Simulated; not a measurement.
Reaction (ligand exchange at the Si–S bond): `CCSS[SiH3]` + `NC(Cl)=[Se]` → `[SiH3]NC(Cl)=[Se]` + `CCSS`

Isolated molecules relaxed with PBE0-D4/def2-TZVP; ΔE leaves out vibrations. CCSD(T)/CBS adds triple-zeta CCSD(T) − MP2 to the extrapolated MP2 energy (def2 sets, frozen cores). Functionals use def2-TZVPP. For Se outer-core shells are correlated without core-valence functions, which leaves a few kJ/mol of doubt a bond. Scalar relativity is left out up to krypton. Each species was taken in one conformer, which may not be the lowest.

`CCSS[SiH3]`:

```xyz
13

C     1.190    0.455   -1.787
C    -0.125    0.741   -1.097
S    -1.106   -0.734   -0.722
S     0.066   -1.708    0.665
Si   -0.819   -0.788    2.383
H     1.720    1.388   -1.997
H     1.032   -0.073   -2.729
H     1.832   -0.160   -1.153
H    -0.794    1.326   -1.738
H     0.016    1.306   -0.173
H    -0.083   -1.295    3.572
H    -0.676    0.688    2.298
H    -2.254   -1.146    2.478
```

`NC(Cl)=[Se]`:

Cartesian coordinates in Å:
```
N 0.162 -0.078 -0.755
C -0.122 0.014 0.542
Cl -0.025 1.659 1.093
Se -0.549 -1.343 1.608
H 0.396 0.734 -1.301
H 0.137 -0.987 -1.186
```

`[SiH3]NC(Cl)=[Se]`:

Cartesian coordinates in Å:
```
Si -0.571 1.161 -0.270
N -0.112 -0.546 -0.324
C 0.749 -1.199 0.467
Cl 1.440 -0.135 1.661
Se 1.176 -2.920 0.370
H -1.217 1.491 1.019
H -1.543 1.269 -1.385
H 0.601 2.029 -0.514
H -0.523 -1.151 -1.024
```

`CCSS`:

Cartesian coordinates in Å:
```
C -0.590 0.694 -0.643
C 0.255 -0.558 -0.700
S 0.223 -1.551 0.816
S 1.191 -0.376 2.169
H -0.549 1.227 -1.597
H -1.633 0.455 -0.425
H -0.223 1.371 0.131
H -0.114 -1.255 -1.460
H 1.297 -0.333 -0.940
H 0.143 0.325 2.648
```

Task: Is it downhill or uphill in electronic energy at CCSD(T)/CBS, and by how much? (Estimate.)

Result: the program gave: Uphill: ΔE = +10.3 kJ/mol.

Task: What do these levels give: LDA (SPW92), BLYP-D4, PBE0-D4, BHLYP-D4, BLYP, BHLYP, HF/def2-SVP, CCSD/def2-SVP, CCSD(T)/def2-SVP, HF/def2-TZVPP, SCS-MP2/def2-TZVPP, SCS-MP2/def2-QZVPP? (An estimate is asked.)

Result: the program gave: LDA (SPW92) 16.4, BLYP-D4 11.4, PBE0-D4 18.8, BHLYP-D4 10.3, BLYP 11.0, BHLYP 8.8, HF/def2-SVP 8.7, CCSD/def2-SVP 7.1, CCSD(T)/def2-SVP 7.1, HF/def2-TZVPP 7.0, SCS-MP2/def2-TZVPP 5.6, SCS-MP2/def2-QZVPP 7.2 kJ/mol.

Task: What do rigid-rotor, harmonic-oscillator terms from PBE0-D4/def2-TZVP frequencies (298.15 K, 1 bar) make of the CCSD(T)/CBS value? (Best estimate.)

Result: Computed: ΔZPE = -5.3 kJ/mol, ΔH = +4.3 kJ/mol, ΔS = -8 J/(mol·K), ΔG = +6.7 kJ/mol.

Largest T1 diagnostic among the species: 0.016.

At CCSD(T), def2-SVP lies −3.3 kJ/mol from the extrapolated value and def2-TZVPP −3.1 kJ/mol. Leaving LDA and LC-ωPBE aside and taking each functional with its dispersion term where it has one, the values, not all of them listed here, spread over 11.2 kJ/mol, from CAM-B3LYP-D4 to PBE-D4.

Wall-clock times of runs on species here (6 to 13 atoms): BLYP-D4/def2-TZVPP single point (4 runs), 1.7 to 7 s each; PBE-D4/def2-TZVPP single point (4 runs), 2.2 to 12 s each; CAM-B3LYP-D4/def2-TZVPP single point (4 runs), 3.3 to 13 s each; B3LYP-D4/def2-TZVPP single point (4 runs), 4.4 to 19 s each; PBE0-D4/def2-TZVP relaxation (4 runs), 26 to 96 s each; CCSD(T)/def2-TZVPP single point (4 runs), 62 s to 7 min each. They ran on 2 to 4 threads of various AMD EPYC, Arm Neoverse and Intel Xeon processors (where recorded). Some hosts were shared, and the program was a development build.
